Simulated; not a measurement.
All-electron atom: Hs II in [Rn] 5f14 6d4.75 7s2 7d0.25 (fractional occupations, a model configuration).

Method: Dirac Kohn-Sham, PBE, spin-unpolarised, spherical densities, finite nucleus; open shells fill j = l - 1/2 first; Fermi nuclear charge, rms radius 5.97 fm (estimated from 0.836 A^(1/3) + 0.57 fm); computed with a radial shooting solver on a logarithmic mesh with Libxc functionals.

Energy parts (hartree):
part                        energy
total                  -42860.9374
kinetic                 58845.1791
electron-nucleus      -116497.4443
Hartree                 15443.7335
exchange-correlation     -652.4056

Orbitals (lengths in bohr, moments of r in powers of bohr):
1s1/2: occ. 2; eigenvalue (hartree) -6375.400; <r> 0.01052
2s1/2: occ. 2; eigenvalue (hartree) -1272.728; <r> 0.04319
2p1/2: occ. 2; eigenvalue (hartree) -1237.860; <r> 0.03386
2p3/2: occ. 4; eigenvalue (hartree) -913.2932; <r> 0.04655
3s1/2: occ. 2; eigenvalue (hartree) -337.4948; <r> 0.1139
3p1/2: occ. 2; eigenvalue (hartree) -320.6367; <r> 0.1056
3p3/2: occ. 4; eigenvalue (hartree) -242.8315; <r> 0.1282
3d3/2: occ. 4; eigenvalue (hartree) -216.3781; <r> 0.1095
3d5/2: occ. 6; eigenvalue (hartree) -202.4767; <r> 0.1158
4s1/2: occ. 2; eigenvalue (hartree) -94.41613; <r> 0.2447
4p1/2: occ. 2; eigenvalue (hartree) -86.27779; <r> 0.2404
4p3/2: occ. 4; eigenvalue (hartree) -64.44648; <r> 0.2822
4d3/2: occ. 4; eigenvalue (hartree) -51.72873; <r> 0.2741
4d5/2: occ. 6; eigenvalue (hartree) -48.06798; <r> 0.2855
4f5/2: occ. 6; eigenvalue (hartree) -31.33944; <r> 0.2655
4f7/2: occ. 8; eigenvalue (hartree) -30.27965; <r> 0.2708
5s1/2: occ. 2; eigenvalue (hartree) -23.66369; <r> 0.4883
5p1/2: occ. 2; eigenvalue (hartree) -20.11274; <r> 0.4981
5p3/2: occ. 4; eigenvalue (hartree) -14.06555; <r> 0.5824
5d3/2: occ. 4; eigenvalue (hartree) -8.88457; <r> 0.6225
5d5/2: occ. 6; eigenvalue (hartree) -8.01175; <r> 0.6491
6s1/2: occ. 2; eigenvalue (hartree) -4.20684; <r> 1.028
6p1/2: occ. 2; eigenvalue (hartree) -3.01279; <r> 1.112
5f5/2: occ. 6; eigenvalue (hartree) -2.04068; <r> 0.7932
6p3/2: occ. 4; eigenvalue (hartree) -1.89090; <r> 1.359
5f7/2: occ. 8; eigenvalue (hartree) -1.87573; <r> 0.8139
7s1/2: occ. 2; eigenvalue (hartree) -0.60772; <r> 2.593
6d3/2: occ. 4; eigenvalue (hartree) -0.60163; <r> 1.876
6d5/2: occ. 0.75; eigenvalue (hartree) -0.52294; <r> 2.012
7d3/2: occ. 0.25; eigenvalue (hartree) -0.10891; <r> 7.118
7d5/2: occ. 0; eigenvalue (hartree) -0.10476; <r> 7.429

The highest occupied level is 7d3/2 at -2.964 eV. The electron density at the nucleus is 2.46e+07 e/bohr^3. Summed over all electrons, <r^2> = 83.60 bohr^2, which gives a Langevin (diamagnetic) susceptibility term of -66.2 x 10^-6 cm^3/mol.

Run time: the calculation behind this took 0.22 s on one thread (processor not recorded).
